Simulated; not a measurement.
The numbers below are computed, except where a source is named.
The actinium ion Ac+, 88 electrons, occupied as [Hg] 6p5 7s2 6d1 (not the ground configuration). Level of theory: Dirac Kohn-Sham, PBE, spin-unpolarised, spherical densities, finite nucleus; open shells fill j = l - 1/2 first; Fermi nuclear charge, rms radius 5.6697 fm (a radial shooting solver on a logarithmic mesh with Libxc functionals).

Normalised radial functions P(r) = r R(r) (large component), r in bohr:

r,6s1/2
0.0009044,0.0541
0.001245,0.0666
0.001701,0.0802
0.002343,0.0950
0.003227,0.1090
0.004408,0.1189
0.006071,0.1207
0.008294,0.1079
0.01142,0.0723
0.0156,0.0112
0.02149,-0.0736
0.02936,-0.1534
0.04043,-0.1820
0.05567,-0.0999
0.07606,0.0851
0.1047,0.2491
0.1431,0.1750
0.1971,-0.1611
0.2692,-0.3617
0.3707,-0.0419
0.5065,0.4613
0.6975,0.3857
0.9605,-0.3569
1.312,-0.9212
1.807,-0.8254
2.469,-0.3971
3.4,-0.1003
4.645,-0.0128
6.396,-0.0006
8.738,0.0000
12.03,0.0000

6s1/2: eigenvalue -49.269 eV, 5 radial nodes at r = 0.0163, 0.0667, 0.172, 0.380, 0.837 bohr, <r> = 1.59 bohr, 90 % of the charge inside 2.25 bohr.

The run behind this took 0.18 s on one thread (processor not recorded).
